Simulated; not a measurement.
The hafnium ion Hf3+, 69 electrons, occupied as [Xe] 4f14 5d1.

All-electron calculation, scalar-relativistic Kohn-Sham, Wu-Cohen GGA, spin-polarised, spherical densities, point nucleus; open shells are filled with parallel spins first (spin-orbit coupling, left out, can overturn this in heavy ions). Program: a radial shooting solver on a logarithmic mesh with Libxc functionals.

Energy parts (hartree):
| part | energy |
|---|---|
| total | -15075.5076 |
| kinetic | 16520.0286 |
| electron-nucleus | -37125.7039 |
| Hartree | 5835.9508 |
| exchange-correlation | -305.7831 |

Orbitals (lengths in bohr, moments of r in powers of bohr; <r^-3> diverges for s and p1/2):
1s up: occ. 1; eigenvalue (hartree) -2400.098
1s down: occ. 1; eigenvalue (hartree) -2400.098
2s up: occ. 1; eigenvalue (hartree) -411.2906
2s down: occ. 1; eigenvalue (hartree) -411.2891
2p up: occ. 3; eigenvalue (hartree) -361.2838; <r^-3> 17790
2p down: occ. 3; eigenvalue (hartree) -361.2827; <r^-3> 17790
3s up: occ. 1; eigenvalue (hartree) -94.48153
3s down: occ. 1; eigenvalue (hartree) -94.48139
3p up: occ. 3; eigenvalue (hartree) -79.54384; <r^-3> 3924
3p down: occ. 3; eigenvalue (hartree) -79.54365; <r^-3> 3924
3d up: occ. 5; eigenvalue (hartree) -61.85814; <r^-3> 510.0
3d down: occ. 5; eigenvalue (hartree) -61.85740; <r^-3> 510.0
4s up: occ. 1; eigenvalue (hartree) -19.83093
4s down: occ. 1; eigenvalue (hartree) -19.83004
4p up: occ. 3; eigenvalue (hartree) -14.93056; <r^-3> 900.3
4p down: occ. 3; eigenvalue (hartree) -14.92971; <r^-3> 900.2
4d up: occ. 5; eigenvalue (hartree) -8.59834; <r^-3> 99.21
4d down: occ. 5; eigenvalue (hartree) -8.59718; <r^-3> 99.22
4f up: occ. 7; eigenvalue (hartree) -1.62555; <r^-3> 15.56
4f down: occ. 7; eigenvalue (hartree) -1.62131; <r^-3> 15.62
5s up: occ. 1; eigenvalue (hartree) -3.47400
5s down: occ. 1; eigenvalue (hartree) -3.45745
5p up: occ. 3; eigenvalue (hartree) -2.31028; <r^-3> 121.2
5p down: occ. 3; eigenvalue (hartree) -2.28668; <r^-3> 122.8
5d up: occ. 1; eigenvalue (hartree) -1.01200; <r^-3> 6.605
5d down: occ. 0; eigenvalue (hartree) -0.97740; <r^-3> 6.721

The highest occupied level is 5d up at -27.538 eV. The density falls to 0.001 e/bohr^3 at r = 3.27 bohr. For comparison, the ionisation energy in NIST's Atomic Spectra Database is 33.37 eV (semi-empirical). In exact Kohn-Sham theory the highest level is minus the ionisation energy, but local and semilocal functionals leave it too shallow, through self-interaction and a potential that decays too fast; potentials with the right tail come closer. Spin moment in Bohr magnetons: 1.

Time and hardware: the calculation behind this took 0.37 s (wall time) on one thread (processor not recorded).
